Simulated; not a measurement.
```yaml
crystal:
  periodic: [false, false, false]
  atoms:
    - {symbol: O, position_ang: [0.400212, 2.605430, 1.369740]}
    - {symbol: C, position_ang: [0.147460, 1.768484, 0.610050]}
    - {symbol: N, position_ang: [-0.142371, 0.960965, -0.239582]}
    - {symbol: Ge, position_ang: [-0.095488, -0.832524, -0.392695]}
    - {symbol: Cl, position_ang: [-1.458230, -1.710105, 0.970519]}
    - {symbol: Cl, position_ang: [1.858261, -1.548430, 0.006621]}
    - {symbol: Cl, position_ang: [-0.648644, -1.311921, -2.370154]}
basis:
  gaussian: {orbitals: def2-SVP, fitting: {mean_field: def2-universal-jkfit}}
magnetization: {spin_polarized: true, initial_magnetization: 8}
hamiltonian: {xc: {name: rPW86-PBE}, dispersion: d3bj}
accuracy: high
```

```sh
$ dft run in.yaml --threads 4 --pin off --events-out ev --progress --plain --max-ram 11315MiB
```

Output, abridged:

```
Functional definition: rPW86-PBE
  name "rPW86-PBE"
  cite "Murray, Lee & Langreth, J. Chem. Theory Comput. 5, 2754 (2009) doi:10.1021/ct900365q"
  cite "Perdew, Burke & Ernzerhof, Phys. Rev. Lett. 77, 3865 (1996) doi:10.1103/PhysRevLett.77.3865"
  parent pbe
  exchange = rpw86_x
  correlation = pbe_c
879 factors; integrals over basis functions are off by at most 8.6e-2 eV
mean field evaluation 1: about -98617.5314 eV, gradient 8.7e1 eV
mean field evaluation 2: about -97412.1038 eV, gradient 2.7e2 eV
mean field evaluation 4: about -98648.4712 eV, gradient 7.3e1 eV
mean field evaluation 8: about -98657.7512 eV, gradient 4.8e1 eV
mean field evaluation 16: about -98676.3024 eV, gradient 3.4e-1 eV
mean field evaluation 32: about -98676.4433 eV, gradient 2.5e-8 eV
mean field -98676.44328846 eV, -3626.2924055554 hartree, gradient 2.5e-8 eV, S^2 20.007803; 10 other end points of the search recorded, 0 dependent functions left out
reference -98676.44330099 eV, -3626.2924060158 hartree; 56, 48 occupied and 72, 80 virtual orbitals, 879 factors
Total energy: -98676.72402324 eV, -3626.3027223682 hartree
```

In this input the spin is set far too high for this molecule. Self-consistency was reached. The result belongs to that input, not to the molecule as meant.
